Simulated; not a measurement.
A set of 12 reactions (ligand exchange), with CCSD(T)/CBS values in kJ/mol:

```json
{"reaction": "`C#[C][Hf]([Cl])([Cl])[Cl]` + CH₃OH → `C[O][Hf]([Cl])([Cl])[Cl]` + `C#C`", "ΔE": "-126.9"}
{"reaction": "`FC(F)=N[SiH3]` + `[OH][In]([F])[F]` → `[F][In]([F])[O][SiH3]` + `N=C(F)F`", "ΔE": "-48.2"}
{"reaction": "`CN[SiH](N)[SiH3]` + CH₃OH → `CO[SiH](N)[SiH3]` + CH₃NH₂", "ΔE": "-46.7"}
{"reaction": "`C[S][Ge][SH]` + CH₃OH → `C[O][Ge][S]C` + H₂S", "ΔE": "18.1"}
{"reaction": "`[CH3][Al]([OH])[Se][GaH2]` + `N=CO` → `O/C=[N]/[GaH2]` + `[CH3][Al]([OH])[SeH]`", "ΔE": "117.0"}
{"reaction": "`B/C=C(\\C)O` + `Cl[SiH2][SeH]` → `B[Se][SiH2]Cl` + `C=C(C)O`", "ΔE": "-50.4"}
{"reaction": "`[Cl][Ge]([Cl])([Cl])[SeH]` + `CCNC` → `CC[N](C)[Ge]([Cl])([Cl])[Cl]` + H₂Se", "ΔE": "29.5"}
{"reaction": "`C#[C][Hf]([Cl])([Cl])[Cl]` + H₂Se → `[Cl][Hf]([Cl])([Cl])[SeH]` + `C#C`", "ΔE": "-70.0"}
{"reaction": "`F[SiH2]N[SiH3]` + `C=C[Si](O)(O)O` → `C=C[Si](O)(O)O[SiH3]` + `N[SiH2]F`", "ΔE": "-50.8"}
{"reaction": "`[SiH3][O][Zn][O][SiH3]` + HCl → `[SiH3]Cl` + `[OH][Zn][O][SiH3]`", "ΔE": "14.2"}
{"reaction": "`B[SiH]([SiH3])Cl` + `CC[TeH]` → `CC[Te][SiH3]` + `B[SiH2]Cl`", "ΔE": "-53.8"}
{"reaction": "`[AlH2][NH][SiH3]` + `[SiH3]N[SiH3]` → `[AlH2][N]([SiH3])[SiH3]` + `N[SiH3]`", "ΔE": "1.3"}
```

Gas-phase electronic energies from the program, PBE0-D4/def2-TZVP geometries. CBS: MP2 limit from def2 TZ/QZ plus the TZ coupled-cluster correction, frozen cores. This one scheme is used for every species. Double bonds are as drawn, so ΔE can hold a change between cis and trans. Functionals use def2-TZVPP. B3LYP here is the variant with VWN-RPA as its local correlation; programs differ in this. Elements past krypton have def2 core potentials. For Ga, Ge, Hf, In, Se, Te outer-core shells are correlated without core-valence functions, which leaves a few kJ/mol of doubt a bond. Scalar relativity is left out up to krypton. One conformer a species, not always the lowest. Close contacts that the SMILES don't draw, and that count in the energies: Ga···O 2.10 Å in `[CH3][Al]([OH])[Se][GaH2]`.

(1) Give the mean, mean absolute and largest difference (level minus CCSD(T)/CBS, kJ/mol) for: PBE-D4, r2SCAN-D4, B3LYP-D4, ωB97X-V, ωB97M-V, B2PLYP, PBE, r2SCAN, PBE0, CCSD(T)/def2-TZVPP, MP2/def2-QZVPP, SCS-MP2/def2-QZVPP, MP2/CBS(def2), CCSD/CBS(def2). (Estimate.)

The largest T1 diagnostic in the set is 0.018, for `[OH][In]([F])[F]` (customary mark 0.02).

CCSD(T)/CBS is a level of theory with its own doubt, and the functionals carry their triple-zeta basis error, so these figures describe this set and don't rank the functionals.

Answers

(1) The calculation gave: 
```tsv
level	mean	mean absolute	largest
PBE-D4	4.3	8.0	14.9
r2SCAN-D4	2.6	3.8	9.9
B3LYP-D4	1.3	5.1	-11.5
ωB97X-V	0.3	3.9	7.2
ωB97M-V	1.1	3.0	8.5
B2PLYP	0.6	4.6	-11.2
PBE	5.0	9.6	20.5
r2SCAN	3.0	4.4	11.8
PBE0	4.9	6.5	18.9
CCSD(T)/def2-TZVPP	0.5	2.5	6.6
MP2/def2-QZVPP	-1.2	1.6	-9.5
SCS-MP2/def2-QZVPP	-1.2	2.6	-7.7
MP2/CBS(def2)	-1.3	2.6	-11.4
CCSD/CBS(def2)	-0.1	1.3	2.8
```

Wall times of runs on species here (2 to 16 atoms): PBE-D4/def2-TZVPP single point (43 runs), 0.2 to 10 s each on 2 to 4 threads, plus one NVIDIA H100 GPU for 6 of the runs; B3LYP-D4/def2-TZVPP single point (43 runs), 0.25 to 19 s each on 2 to 4 threads, plus one NVIDIA H100 GPU for 6 of the runs; wB97X-V/def2-TZVPP single point (43 runs), 0.45 to 27 s each on 2 to 4 threads, plus one NVIDIA H100 GPU for 6 of the runs; MP2/def2-QZVPP single point (30 runs), 4.8 to 42 s each on 2 to 4 threads, plus one NVIDIA H100 GPU for 6 of the runs; PBE0-D4/def2-TZVP relaxation (43 runs), 0.6 s to 3 min each on 2 to 4 threads, plus one NVIDIA H100 GPU for 9 of the runs; PBE0-D4/def2-TZVP vibrational analysis (36 runs), 1.5 s to 5.2 min each on 2 to 4 threads, plus one NVIDIA H100 GPU for 4 of the runs. They ran on various AMD EPYC, Arm Neoverse and Intel Xeon processors (where recorded). Some hosts and some GPUs were shared, so the times are rough. The program was a development build.
